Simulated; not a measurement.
Results of a calculation; reference values are marked as such.
Isoelectronic series with 5 electrons, each ion in its NIST ground configuration. Level of theory: scalar-relativistic Kohn-Sham, r2SCAN, spin-polarised, spherical densities, finite nucleus; open shells are filled with parallel spins first (spin-orbit coupling, left out, can overturn this in heavy ions); meta-GGA in the generalised Kohn-Sham scheme; Fermi nuclear charge, rms radius of each element as measured or else 0.836 A^(1/3) + 0.57 fm (a radial shooting solver on a logarithmic mesh with Libxc functionals). Total energies (hartree) and orbital eigenvalues (eV) (* marks an orbital that is empty in some or all of the ions):

\begin{tabular}{lrrrrrrrrr}
ion & configuration & E (hartree) & 3s down* & 3s up* & 2p down* & 2p up & 2s down & 2s up & 1s down \\ \hline
Rn81+ & [He] 2s2 2p1 & -11193.3632 & -11338.78 & -11391.32 & -24404.73 & -24479.12 & -27005.18 & -27069.91 & -109036.9 \\
Ra83+ & [He] 2s2 2p1 & -11802.6080 & -11976.59 & -12031.49 & -25669.98 & -25746.23 & -28557.01 & -28623.83 & -115009.7 \\
Th85+ & [He] 2s2 2p1 & -12435.3389 & -12639.33 & -12696.69 & -26972.31 & -27050.42 & -30175.25 & -30244.19 & -121213.5 \\
U87+ & [He] 2s2 2p1 & -13092.6618 & -13328.10 & -13388.04 & -28312.24 & -28392.22 & -31863.46 & -31934.59 & -127659.1 \\
Pu89+ & [He] 2s2 2p1 & -13775.9338 & -14044.23 & -14106.85 & -29690.31 & -29772.16 & -33625.89 & -33699.25 & -134360.2 \\
Cm91+ & [He] 2s2 2p1 & -14487.0353 & -14789.40 & -14854.84 & -31107.05 & -31190.79 & -35468.06 & -35543.72 & -141336.0 \\
Cf93+ & [He] 2s2 2p1 & -15226.1424 & -15564.30 & -15632.68 & -32563.09 & -32648.74 & -37392.10 & -37470.10 & -148586.4 \\
Fm95+ & [He] 2s2 2p1 & -15995.2409 & -16370.78 & -16442.24 & -34059.02 & -34146.59 & -39404.07 & -39484.48 & -156131.6 \\
No97+ & [He] 2s2 2p1 & -16796.4197 & -17210.84 & -17285.51 & -35595.45 & -35684.95 & -41510.58 & -41593.46 & -163992.3 \\
Rf99+ & [He] 2s2 2p1 & -17630.8499 & -18085.92 & -18163.97 & -37173.03 & -37264.50 & -43716.41 & -43801.83 & -172179.3 \\
Sg101+ & [He] 2s2 2p1 & -18501.6056 & -18998.82 & -19080.41 & -38792.40 & -38885.87 & -46030.90 & -46118.93 & -180723.6 \\
Hs103+ & [He] 2s2 2p1 & -19410.8499 & -19951.79 & -20037.10 & -40454.24 & -40549.75 & -48461.67 & -48552.38 & -189646.0 \\
Ds105+ & [He] 2s2 2p1 & -20359.0607 & -20946.00 & -21035.19 & -42159.34 & -42256.93 & -51012.58 & -51106.03 & -198948.8 \\
\end{tabular}

Time and hardware: 13 timed runs behind this needed 0.1 to 0.11 s of wall time each (median 0.1 s), on one thread (processor not recorded).
